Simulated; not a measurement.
Input: A basis named .json is the Basis Set Exchange file of that set.

Input:
```yaml
crystal:
  periodic: [false, false, false]
  atoms:
    - {symbol: F, position_ang: [-1.32388716, -0.37054190, 0.06138857]}
    - {symbol: Si, position_ang: [-0.01157226, 0.43205305, -0.00961660]}
    - {symbol: F, position_ang: [1.34188846, -0.30154062, -0.04642942]}
basis:
  gaussian:
    orbitals: aug-cc-pV_D+d_Z.json
total_charge: 1
magnetization: {spin_polarized: true, initial_magnetization: 1}
correlation: {method: ccsd_t, electrons: outside_noble_gas}
output: {forces: true}
```

Problem. What final total energy does it print?

Solution. -488.05834 Eh (CCSD(T)/aug-cc-pV(D+d)Z). The basis has 78 functions.
